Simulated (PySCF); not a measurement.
In(H)2(Me)(OH2) (CH₇InO), SMILES O.[InH2][CH3] (of its parts, which are bonded in the computed structure), neutral, multiplicity 1.

The structure is a stationary point at PBE-D3(BJ)/def2-SVP. The def2 effective core potentials stand for the cores of In; spin–orbit coupling is left out.

All values below come from ωB97X/def2-TZVPD in PySCF.

Task: Estimate the frontier levels, gap, dipole moment and polarisability. (An estimate is asked for; the answer gives what the named calculation found.)

Result: 
| Item | Result |
|---|---|
| highest occupied level | -9.40 eV |
| lowest empty level | 0.72 eV |
| orbital gap | 10.11 eV |
| dipole moment | 2.84 D |
| quadrupole, principal values (traceless, Buckingham form, about the centre of nuclear charge) | -8.95, -4.80, 13.74 D·Å |
| mean static polarisability | 65.3 bohr³ (9.68 Å³) |
| polarisability, principal values | 56.8, 63.8, 75.3 bohr³ |
